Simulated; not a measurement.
Results of a calculation; reference values are marked as such.
Og, configuration [Rn] 5f14 6d10 7s2 7p6 (a chosen configuration; the ground configuration is not known). Level of theory: scalar-relativistic Kohn-Sham, B86b exchange with PBE correlation, spin-polarised, spherical densities, point nucleus (a radial shooting solver on a logarithmic mesh with Libxc functionals).

X-ray form factor f0, the Fourier transform of the density (f0(0) = 118):

sin(theta)/lambda (1/angstrom),f0 (electrons)
0.05,116.277
0.1,111.867
0.15,106.257
0.2,100.522
0.25,95.089
0.3,90.031
0.4,80.925
0.5,73.047
0.6,66.305
0.8,55.617
1,47.612
1.25,40.188
1.5,34.761
2,26.982

The run behind this took 0.57 s (wall time) on one thread (processor not recorded).
